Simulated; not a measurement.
Reactions of CH₄ClFSi, SMILES `C[SiH](F)Cl`.

Computed with an electronic-structure code on PBE0-D4/def2-TZVP structures; ΔE is electronic, products minus reactants. CCSD(T)/CBS is the MP2 limit (def2-TZVPP, def2-QZVPP) plus CCSD(T) − MP2 in def2-TZVPP, frozen cores. This one scheme is used for every species, atoms too. DFT in def2-TZVPP. Open shells (•) are unrestricted, without spin–orbit coupling. Spin–orbit coupling would lower the free atoms: a little for F. One conformer a species, not always the lowest.

```csv
reaction,B2PLYP (kJ/mol),ωB97M-V (kJ/mol)
`C[SiH](F)Cl` → F• + `C[SiH]Cl`•,654,667
`C[SiH](F)Cl` + H₂S → `C[SiH](F)S` + HCl,45,45
`C[SiH](F)Cl` + `BS` → `BS[SiH](C)Cl` + H–F,101,94
`C[SiH](F)Cl` + `C[SiH2][Si](F)(F)F` → `C[SiH2][SiH](F)Cl` + `C[Si](F)(F)F`,-5,-5
`C[SiH](F)Cl` + CH₃NH₂ → `CN[SiH](C)F` + HCl,39,38
```

Problem. Give the CCSD(T)/CBS values in the same order. (Best estimate.)

Solution. The program gave: 672, 43, 87, -6, 36 kJ/mol.

Largest T1 diagnostic: 0.015, for `BS`.

Wall-clock times of runs on species here: PBE0-D4/def2-TZVP vibrational analysis (12 runs), 1.2 s to 4.8 min each. They ran on 2 to 4 threads of AMD EPYC 7R13 or Arm Neoverse V1 (where recorded). Some shared hosts; development build.
